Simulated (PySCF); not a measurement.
potassium atom (K), doublet.

The PySCF input:
```python
from pyscf import gto, scf, dft

mol = gto.Mole()
mol.atom = '''
    K     0.000000    0.000000    0.000000
'''
mol.basis = '6-31g**'
mol.charge = 0
mol.spin = 1
mol.verbose = 3
mol.build()

mf = dft.UKS(mol)
mf.xc = 'b3lyp'
mf.disp = 'd4'
mf.kernel()
```

Question: What does this run give for the HOMO energy?

Answer: 
```json
{
 "HOMO energy": "-2.93 eV"
}
```

The HOMO is the singly occupied 4s level of the atom's ground configuration.
